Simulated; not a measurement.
Worked example: the barrier

An elementary step of C$_{2}$H$_{10}$OSi, singlet (C₂H₈Si (C[SiH2]C) + H₂O → C₂H₈OSi (C[SiH](C)O) + H₂; bonds formed: Si1–O7, H2–H6; bonds broken: Si1–H2, H6–O7). “Start” is the structure reached by relaxing down from the saddle towards the reactants; PBE0-D4/def2-TZVP structures. The saddle:

```
14
angstrom
Si -0.1104 0.1692 0.2070
H 1.5022 -0.3589 -0.3076
C -0.5583 -1.5439 0.7977
C -0.4708 0.6333 -1.5740
H -1.1004 1.0536 0.9339
H 1.7991 0.4653 0.4713
O 1.2448 1.0236 1.2424
H -1.6442 -1.6539 0.8571
H -0.1553 -1.6983 1.8023
H -0.1477 -2.3183 0.1479
H -1.5457 0.7715 -1.7208
H 0.0153 1.5839 -1.8172
H -0.0960 -0.1160 -2.2737
H 1.2674 1.9889 1.2337
```

Computed with an electronic-structure code (basis: def2-TZVPP and def2-QZVPP); correlated methods freeze the cores.

Energies in eV:

| quantity | saddle | start |
| --- | --- | --- |
| Hartree–Fock, triple zeta (X = 3) | -12118.84020 | -12121.22849 |
| Hartree–Fock, quadruple zeta (X = 4) | -12119.30449 | -12121.68970 |
| MP2 correlation, X = 3 | -21.29937 | -20.64561 |
| MP2 correlation, X = 4 | -22.75821 | -22.09359 |
| CCSD(T) correlation, X = 3 | -23.43900 | -22.85166 |

Question: Work out the barrier at the basis limit: extrapolate Hartree–Fock as E(X) = E∞ + A exp(−7.88 √X) and the MP2 correlation as E(X) = E∞ + B X^−2.97 (the exponents that Neese and Valeev fitted for def2-TZVPP and QZVPP), then add CCSD(T) − MP2 in triple zeta.

Answer: Each step is linear, so take the differences first (saddle − start): Hartree–Fock 2.38829 (X = 3) and 2.38521 (X = 4); MP2 correlation -0.65376 and -0.66462; CCSD(T) correlation -0.58734.
Two points give E∞ = E(4) + w [E(4) − E(3)], with w = 1/(exp(7.88 (2 − √3)) − 1) = 0.1377 for Hartree–Fock and w = 1/((4/3)^2.97 − 1) = 0.7407 for the correlation.
Hartree–Fock: 2.38521 + 0.1377 × (-0.00308) = 2.3848 eV.
MP2 correlation: -0.66462 + 0.7407 × (-0.01086) = -0.6727 eV.
CCSD(T) − MP2: -0.58734 − (-0.65376) = 0.0664 eV.
Sum: 2.3848 + (-0.6727) + 0.0664 = 1.7785 eV, or 41.01 kcal/mol. Plain CCSD(T) in triple zeta gives 1.8010 eV, so the larger basis shifts the result by -0.0225 eV.

No T1 diagnostic of these runs exceeds 0.011.

For scale, one of the runs: CCSD(T)/def2-TZVPP, 275 basis functions, launched by `dft run in.yaml --threads 8 --pin off --events-out ev --progress --plain --max-ram 19148MiB`. Time: 110 s of wall clock on 8 CPU threads of an Intel Xeon; the host was shared. Peak host memory: 7.5 GiB.
